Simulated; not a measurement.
Sg X, configuration [Rn] 5f11. Calculated with a radial shooting solver on a logarithmic mesh with Libxc functionals: scalar-relativistic Kohn-Sham, TASK exchange with Perdew-Wang LDA correlation, spin-polarised, spherical densities, finite nucleus; open shells are filled with parallel spins first (spin-orbit coupling, left out, can overturn this in heavy ions); meta-GGA in the generalised Kohn-Sham scheme; Fermi nuclear charge, rms radius 5.97 fm (estimated from 0.836 A^(1/3) + 0.57 fm).

Normalised radial functions P(r) = r R(r), r in bohr:

```
   r/bohr * 6p up, o 5f down (the largest magnitude, 1.19, reaches the edge; | marks zero, & curves that meet)
 0.001967                             &
  0.00303                             o*
  0.00463                             o*
 0.007132                             o *
  0.01099                             o  *
  0.01679                             o    *
  0.02586                             o    *
  0.03951                             |o *
  0.06086                          *  |  o
    0.093                      *      |       o
   0.1433                             |*            o
   0.2189                             |         *    o
   0.3372                         *  o|
   0.5152      o        *             |
   0.7936  o                          |          *
    1.213              o              |                        *
    1.868                          o  |          *
    2.854                             o*
```

6p up: eigenvalue -167.21 eV, 4 radial nodes at r = 0.0490, 0.139, 0.312, 0.675 bohr, <r> = 1.22 bohr, 90 % of the charge inside 1.71 bohr. 5f down: eigenvalue -166.69 eV, 1 radial node at r = 0.331 bohr, <r> = 0.801 bohr, 90 % of the charge inside 1.21 bohr.

The calculation behind this took 0.42 s of wall time on one thread (processor not recorded).
